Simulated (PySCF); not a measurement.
Molecule: `BrC`, CH3Br.

Atoms are numbered as in `[CH3:1][Br:2]` (H(Xn): hydrogen on atom n).

Geometry PBE0-D3(BJ)/def2-SVP throughout; GIAO in PySCF 2.14, gas phase, one conformer, non-relativistic; equivalent atoms averaged; basis pcSseg-2.

Question: How do the shifts δ (against TMS, HBr at the same level) depend on the functional? (ppm; last column core-seconds on shared hosts with different chips, so compare them loosely; the GGAs took longer than the global hybrids here, which isn't the general rule, and the cause wasn't traced)

Answer: 
```csv
functional,kind,C1,Br2,H(C1),core-s
HF,Hartree–Fock,19.7,-16.5,2.74,4.2
LDA,LDA,20.0,138.5,2.72,9.9
PBE,GGA,21.2,128.8,2.73,8.9
BLYP,GGA,22.0,137.8,2.79,12
BP86,GGA,21.8,120.1,2.72,11
OPBE,GGA,22.5,118.9,2.68,11
KT2,GGA,20.6,114.6,2.76,11
KT3,GGA,22.0,122.5,2.77,11
B97-D,GGA,23.5,117.5,2.79,11
B3LYP,global hybrid,21.5,100.6,2.76,6.4
PBE0,global hybrid,20.9,84.6,2.69,6.3
mPW1PW91,global hybrid,21.4,83.2,2.69,6.3
WP04,global hybrid,25.5,109.7,2.65,2.8
B97-2,global hybrid,22.1,84.7,2.71,4.3
BHandHLYP,global hybrid,20.8,53.9,2.74,4
CAM-B3LYP,range-separated hybrid,19.5,86.9,2.69,5.2
wB97X-D,range-separated hybrid,19.8,77.8,2.61,5.2
LC-wPBE,range-separated hybrid,17.9,65.6,2.52,7
```

Question: Which nucleus moves most, in ppm?

Answer: Br2 (bromine bonded to C): from -16.5 ppm with HF to 138.5 ppm with LDA. The smallest spread is 0.28 ppm, at H(C1). Proton shifts span only some 12 ppm, so a few tenths of a ppm matter as much there as several ppm in carbon.

Relativistic effects, spin–orbit coupling among them, are left out; they matter for Br and for the light atoms bonded to it.

Hardware for the timed runs behind this: one thread of AMD EPYC 9R45 (where recorded). Some machines were shared with other jobs.
